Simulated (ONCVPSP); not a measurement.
Rh: ONCV pseudisation with LDA (Perdew-Zunger), fully relativistic reference atom.

Input for ONCVPSP 4.0.1:

```
# ATOM AND REFERENCE CONFIGURATION
# atsym  z   nc   nv     iexc    psfile
  Rh 45.00    6    4        3      upf
#
#   n    l    f
    1    0    2.00
    2    0    2.00
    2    1    6.00
    3    0    2.00
    3    1    6.00
    3    2   10.00
    4    0    2.00
    4    1    6.00
    4    2    8.00
    5    0    1.00
#
# PSEUDOPOTENTIAL AND OPTIMIZATION
# lmax
    3
#
#   l,   rc,      ep,       ncon, nbas, qcut
    0    1.55    0.00    5   10    7.10
    1    1.20    0.00    4    9    6.70
    2    0.45    0.00    5    8   24.80
    3    1.50    0.13    4    7    7.20
#
# LOCAL POTENTIAL
# lloc, lpopt,  rc(5),   dvloc0
    4    1    0.40    0.00
#
# VANDERBILT-KLEINMAN-BYLANDER PROJECTORs
# l, nproj, debl
    0    2    4.00
    1    2    2.20
    2    3    2.40
    3    2    1.00
#
# MODEL CORE CHARGE
# icmod, fcfact, rcfact
    3    5.50    1.75
#
# LOG DERIVATIVE ANALYSIS
# epsh1, epsh2, depsh
   -5.00    5.00    0.04
#
# OUTPUT GRID
# rlmax, drl
    6.00    0.01
#
# TEST CONFIGURATIONS
# ncnf
    4
# nvcnf
#   n    l    f
    4
    4    0    2.00
    4    1    6.00
    4    2    8.00
    5    0    0.00
#
    4
    4    0    2.00
    4    1    6.00
    4    2    7.00
    5    0    0.00
#
    4
    4    0    2.00
    4    1    6.00
    4    2    6.00
    5    0    0.00
#
    5
    4    0    2.00
    4    1    6.00
    4    2    8.00
    5    0    0.00
    5    1    1.00
#
```

Command:

```bash
oncvpspr.x < Rh.dat > Rh.out
```

The program printed (shortened: citation, most of the input echo, consistency checks and plot data are left out):

```
[... start of the log left out ...]
         0.00001     0.00027      228.34

Calculating optimized projector #   2

 for l=   1

    Fraction of norm inside rc  0.068689
    Optimizing pswf for qcut=   6.71 a_B^-1,  ecut=  22.54 Ha
    Residual kinetic energy error=  8.01D-04 Ha

    Energy error per electron        Cutoff
         Ha          eV             Ha
         0.01000     0.27211       10.93
         0.00100     0.02721       19.77
         0.00010     0.00272       52.53
         0.00001     0.00027      164.38

   Wellstate for l =  2  n =  5 kap= -3
     eigenvalue =   2.1798
     asymptotic potential =   2.6798
     half-point radius =  2.2469

   Wellstate for l =  2  n =  6 kap= -3
     eigenvalue =   4.5798
     asymptotic potential =   5.0798
     half-point radius =  2.3753

Calculating optimized projector #   1

 for l=   2

    Fraction of norm inside rc  0.034480
    Optimizing pswf for qcut=  24.78 a_B^-1,  ecut= 306.92 Ha
    Residual kinetic energy error=  1.24D+01 Ha
 ERROR pspot:  first pseudo wave function has node,          program will stop
 ERROR pspot: try changing psp parameters for this l
```

The run stopped because the optimised pseudo-wave of the first projector has a node, so the radial equation cannot be inverted for a potential.

The run took about 3 s on one core of a shared server CPU.
